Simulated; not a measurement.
A set of 12 reactions (ligand exchange), with CCSD(T)/CBS values in kJ/mol:

```
                                                                      reaction      ΔE
                                     `C[Se]B(Cl)Cl` + PH₃ → `C[Se]P` + `ClBCl`    52.6
      `BOCO[SiH3]` + `[OH][Al]([SH])[SH]` → `[SiH3][O][Al]([SH])[SH]` + `BOCO`   -27.4
            `[O]=[Mo](=[S])([Cl])[Cl]` + H–F → `[O]=[Mo]([F])(=[S])[Cl]` + HCl    23.1
                                `C[S][Sn][NH2]` + H–F → `[NH2][Sn][F]` + CH₃SH   -12.0
                            `C[BH][GeH3]` + `NB(O)F` → `NB(F)[O][GeH3]` + `BC`   -39.3
                     `B[SiH](F)Cl` + `[OH][GaH2]` → `B[O][GaH2]` + `F[SiH2]Cl`  -156.6
        `N/C(O)=N\[SiH3]` + `[CH3][Ge][OH]` → `[CH3][Ge][O][SiH3]` + `N=C(N)O`   -33.3
                  `N[SiH](O)O` + `N[SiH](N)F` → `N[Si@H](O)N[Si@@H](N)F` + H₂O    27.6
`[SiH3][AlH][S][SiH3]` + `CN[SiH2]F` → `CN([SiH3])[SiH2]F` + `[SiH3][AlH][SH]`    11.6
                                       `C/C=C\BCl` + CH₃NH₂ → `CNBCl` + `C=CC`  -119.6
                         `FBC[SiH3]` + `S[SiH2]Cl` → `[SiH3]S[SiH2]Cl` + `CBF`   -56.0
                    `[NH2][GaH][O][SiH3]` + HBr → `[NH2][GaH][Br]` + `O[SiH3]`   -56.6
```

Isolated molecules relaxed with PBE0-D4/def2-TZVP; ΔE leaves out vibrations. CCSD(T)/CBS adds triple-zeta CCSD(T) − MP2 to the extrapolated MP2 energy (def2 sets, frozen cores). This one scheme is used for every species. Double bonds are as drawn, so ΔE can hold a change between cis and trans. Functionals use def2-TZVPP. def2 core potentials past Kr. For Br, Ga, Ge, Mo, Se, Sn outer-core shells are correlated without core-valence functions, which leaves a few kJ/mol of doubt a bond. Scalar relativity is left out up to krypton. Each species was taken in one conformer, which may not be the lowest.

Q: Give the mean, mean absolute and largest difference (level minus CCSD(T)/CBS, kJ/mol) for: PBE-D4, r2SCAN-D4, PBE0-D4, ωB97X-V, ωB97M-V, B2PLYP, PBE, PBE0, SCS-MP2/def2-TZVPP, CCSD(T)/def2-TZVPP, HF/def2-QZVPP, SCS-MP2/def2-QZVPP, MP2/CBS(def2), CCSD/CBS(def2). (An estimate is asked.)

A: The calculation gave: 
| level | mean | mean absolute | largest |
| --- | --- | --- | --- |
| PBE-D4 | 1.9 | 6.2 | -14.3 |
| r2SCAN-D4 | -1.0 | 4.0 | -17.7 |
| PBE0-D4 | 1.0 | 4.8 | 9.2 |
| ωB97X-V | -3.6 | 5.0 | -22.4 |
| ωB97M-V | -3.2 | 4.7 | -16.9 |
| B2PLYP | -3.0 | 5.1 | -12.8 |
| PBE | 1.0 | 7.6 | -18.8 |
| PBE0 | 0.2 | 5.8 | -11.9 |
| SCS-MP2/def2-TZVPP | -1.9 | 5.1 | -15.5 |
| CCSD(T)/def2-TZVPP | -0.9 | 2.8 | -5.3 |
| HF/def2-QZVPP | -10.1 | 14.8 | -28.6 |
| SCS-MP2/def2-QZVPP | -1.6 | 4.6 | -13.5 |
| MP2/CBS(def2) | 2.0 | 4.8 | 24.4 |
| CCSD/CBS(def2) | -1.2 | 2.1 | -4.8 |

The largest T1 diagnostic in the set is 0.024, for `[O]=[Mo]([F])(=[S])[Cl]` (customary mark 0.02).

CCSD(T)/CBS is a level of theory with its own doubt, and the functionals carry their triple-zeta basis error, so these figures describe this set and don't rank the functionals.

Wall times of runs on species here (2 to 15 atoms): PBE-D4/def2-TZVPP single point (47 runs), 0.2 to 4.9 s each on 2 to 4 threads, plus one NVIDIA H100 GPU for one of the runs; r2SCAN-D4/def2-TZVPP single point (47 runs), 0.45 to 8 s each on 2 to 4 threads, plus one NVIDIA H100 GPU for one of the runs; CCSD(T)/def2-QZVPP single point (13 runs), 0.75 to 16 s each on 2 to 4 threads, plus one NVIDIA H100 GPU for 7 of the runs; wB97M-V/def2-TZVPP single point (47 runs), 0.55 to 19 s each on 2 to 4 threads, plus one NVIDIA H100 GPU for one of the runs; PBE0-D4/def2-TZVP relaxation (47 runs), 0.65 to 98 s each on 2 to 4 threads, plus one NVIDIA H100 GPU for one of the runs; PBE0-D4/def2-TZVP vibrational analysis (41 runs), 0.8 s to 7.9 min each on 2 to 4 threads. They ran on various AMD EPYC, Arm Neoverse and Intel Xeon processors (where recorded). Some hosts and some GPUs were shared with other jobs. The program was a development build.
